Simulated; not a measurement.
Ionisation ladder of seaborgium, from Sg2+ to Sg14+. Each ion is in the ground configuration listed by NIST, and IE = E(next ion) - E(this ion). All-electron calculation, scalar-relativistic Kohn-Sham, SCAN, spin-polarised, spherical densities, finite nucleus; open shells are filled with parallel spins first (spin-orbit coupling, left out, can overturn this in heavy ions); meta-GGA in the generalised Kohn-Sham scheme; Fermi nuclear charge, rms radius 5.97 fm (estimated from 0.836 A^(1/3) + 0.57 fm). Program: a radial shooting solver on a logarithmic mesh with Libxc functionals.

species,configuration,E (hartree),"IE, Delta-SCF (eV)",-e(HOMO) (eV),HOMO,"IE, NIST (eV)",kind,error (eV)
Sg2+,[Rn] 5f14 6d3 7s1,-40459.5634,27.096,21.410,6d up,25.8,semi-emp.,+1.296
Sg3+,[Rn] 5f14 6d3,-40458.5676,35.708,30.334,6d up,35.5,semi-emp.,+0.208
Sg4+,[Rn] 5f14 6d2,-40457.2554,46.919,41.233,6d up,47.2,semi-emp.,-0.281
Sg5+,[Rn] 5f14 6d1,-40455.5311,58.628,52.739,6d up,59.3,semi-emp.,-0.672
Sg6+,[Rn] 5f14,-40453.3766,109.98,99.318,5f,109,theory,+1.0
Sg7+,[Rn] 5f13,-40449.3351,131.80,120.71,5f down,122,theory,+9.8
Sg8+,[Rn] 5f12,-40444.4913,154.49,142.98,5f down,152,theory,+2.5
Sg9+,[Rn] 5f11,-40438.8141,177.98,164.34,6p down,170,theory,+8.0
Sg10+,[Rn] 5f10,-40432.2735,202.24,184.45,6p down,200,theory,+2.2
Sg11+,[Rn] 5f9,-40424.8415,227.20,204.99,6p down,224,theory,+3.2
Sg12+,[Rn] 5f8,-40416.4920,252.80,225.92,6p down,251,theory,+1.8
Sg13+,[Rn] 5f7,-40407.2016,286.98,247.23,6p down,285,theory,+2.0
Sg14+,[Rn] 5f6,-40396.6554,314.27,269.66,6p down,306,theory,+8.3

Reference values: NIST Atomic Spectra Database (exp. = measured, semi-emp. = semi-empirical, theory = theoretical value adopted there). The ionisation energy per charge of the ion left behind rises most, in proportion, at Sg6+ ([Rn] 5f14), from 9.771 to 15.711 eV. Against the entries that are not theoretical the mean signed error is +1.0 % and the largest +5.0 %. Open shells are spherical and high-spin; term and fine-structure splittings are not resolved. Spin-orbit splitting is averaged out at the scalar-relativistic level.

Time and hardware: 14 timed runs behind this took 0.29 to 0.33 s of wall time each (median 0.32 s), on one thread (processor not recorded).
